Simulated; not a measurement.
`[CH3][In]([F])[I]` + `N1[SiH2][AsH]1` → `C[As]1N[SiH2]1` + `[F][InH][I]` at 500 K and 1 bar (substitution at a C–In bond).

Calculated with an electronic-structure code (gas phase, PBE0-D4/def2-TZVP geometries, no zero-point term in ΔE). CCSD(T)/CBS adds triple-zeta CCSD(T) − MP2 to the extrapolated MP2 energy (def2 sets, frozen cores). Elements past krypton have def2 core potentials. For As, I, In outer-core shells are correlated without core-valence functions, which leaves a few kJ/mol of doubt a bond. Scalar relativity is left out up to krypton.

```json
{"species": "`[CH3][In]([F])[I]`", "CCSD(T)/CBS energy (Eh)": "-626.99744", "H − E (kJ/mol)": "140.8", "S (J/(mol·K))": "438.6"}
{"species": "`N1[SiH2][AsH]1`", "CCSD(T)/CBS energy (Eh)": "-2581.17641", "H − E (kJ/mol)": "138.4", "S (J/(mol·K))": "340.2"}
{"species": "`C[As]1N[SiH2]1`", "CCSD(T)/CBS energy (Eh)": "-2620.44340", "H − E (kJ/mol)": "225.6", "S (J/(mol·K))": "396.4"}
{"species": "`[F][InH][I]`", "CCSD(T)/CBS energy (Eh)": "-587.72167", "H − E (kJ/mol)": "50.9", "S (J/(mol·K))": "363.3"}
```

H − E and S are ideal-gas, rigid-rotor, harmonic terms from PBE0-D4/def2-TZVP, for one conformer and one mirror image of each species. 1 Eh = 2625.50 kJ/mol, R = 8.31446 J/(mol·K).

Question: By hand: ΔE, ΔH, ΔS and ΔG.

Answer: ΔE = (-2620.44340) + (-587.72167) − (-626.99744) − (-2581.17641) = 0.00878 Eh = 23.1 kJ/mol. Δ(H − E) = 225.6 + 50.9 − 140.8 − 138.4 = -2.7, so ΔH = 20.4 kJ/mol. ΔS = 396.4 + 363.3 − 438.6 − 340.2 = -19.1 J/(mol·K). ΔG = 20.4 − 500 × (-19.1)/1000 = 29.9 kJ/mol.

Question: By hand: the equilibrium constant, and the temperature at which ΔG would vanish if ΔH and ΔS stayed fixed.

Answer: log₁₀ K = −ΔG/(RT ln 10) = -3.1. ΔH and −TΔS have one sign here, so there is no such temperature.

TΔS isn't small against ΔH here. A doubt of 5 kJ/mol in ΔE shifts log₁₀ K by 0.5 here. Other conformers and mirror images would add mixing entropy, several J/(mol·K) or more a flexible species. Modes under 60 cm⁻¹, often nearly free rotors, make the harmonic entropy too high. These are equilibria of isolated gas molecules and say nothing of rates. Largest T1 diagnostic: 0.014 (customary marks: 0.02 for closed shells, 0.045 for open ones).

Wall times of runs on species here (4 to 10 atoms): PBE0-D4/def2-TZVP relaxation (4 runs), 16 to 34 s each; PBE0-D4/def2-TZVP vibrational analysis (4 runs), 37 s to 2.5 min each. They ran on 2 to 4 threads of Arm Neoverse V1 (where recorded). Some hosts were shared, and the program was a development build.
